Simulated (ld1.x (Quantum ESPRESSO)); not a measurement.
Which change was made? (Fr, TM semilocal)

```json
{
 "Element": "Fr",
 "Generator": "ld1.x (Quantum ESPRESSO) 7.5",
 "Type": "norm-conserving Troullier–Martins (semilocal form)",
 "Functional": "BP86",
 "Relativity": "scalar-relativistic",
 "Frozen core": "[Rn]",
 "Valence charge": "1",
 "Reference configuration": "6d0.5 7s0.5 7p0",
 "Partial waves": "7s (bound): rc 4.00 bohr; 6d (bound): rc 4.20 bohr; 7p (bound, empty): rc 4.20 bohr",
 "Local potential": "the p channel",
 "Core correction": "Bessel-smoothed model core, default radius (core density twice the valence density)"
}
```

Cutoffs, loose and tight: the cutoffs (Ry, on a coarse ladder) from which the occupation-weighted sum of valence levels, in a spherical-Bessel basis at the reference potential, stays within 10 and 1 mRy of its value at 400 Ry. They do not see the model core or the augmentation charge, which bear on the density cutoff. Test errors are all-electron minus pseudo excitation energies from the reference, over the configurations 6d0 7s1 7p0; 6d0 7s0.5 7p0; 6d0 7s0 7p1; 6d1 7s0 7p0; variants that change the core or the reference have their own tests. The largest error is taken over the tests solved by every variant that gives reliable tests at all, those not shown here included: 6d0 7s0.5 7p0; 6d0 7s1 7p0; 6d1 7s0 7p0.

The base gives: outcome: generated; cutoff, loose: 6 Ry; cutoff, tight: 6 Ry; bound ghosts: none; largest test error (meV): -1.1.

Task: After one change the result is: outcome: generated; cutoff, loose: 6 Ry; cutoff, tight: 6 Ry; bound ghosts: p (extra level of the local part); largest test error (meV): -1.1. Which change was it?
A. functional PBE
B. all radii but the core radius scaled by about 1.14 (s 4.56, p 4.78, d 4.78 bohr)
C. wave 7p (bound): rc 4.20 bohr becomes 7p (bound): rc 2.60 bohr

Result: C. The others give: all radii but the core radius scaled by about 1.14 (s 4.56, p 4.78, d 4.78 bohr) → outcome: generated; cutoff, loose: 6 Ry; cutoff, tight: 6 Ry; bound ghosts: none; largest test error (meV): -1.1 | functional PBE → outcome: generated; cutoff, loose: 6 Ry; cutoff, tight: 6 Ry; bound ghosts: none; largest test error (meV): +5.1.

Time and hardware: 4 timed runs behind this needed 1.6 to 1.7 s of wall time each, on one thread (processor not recorded).
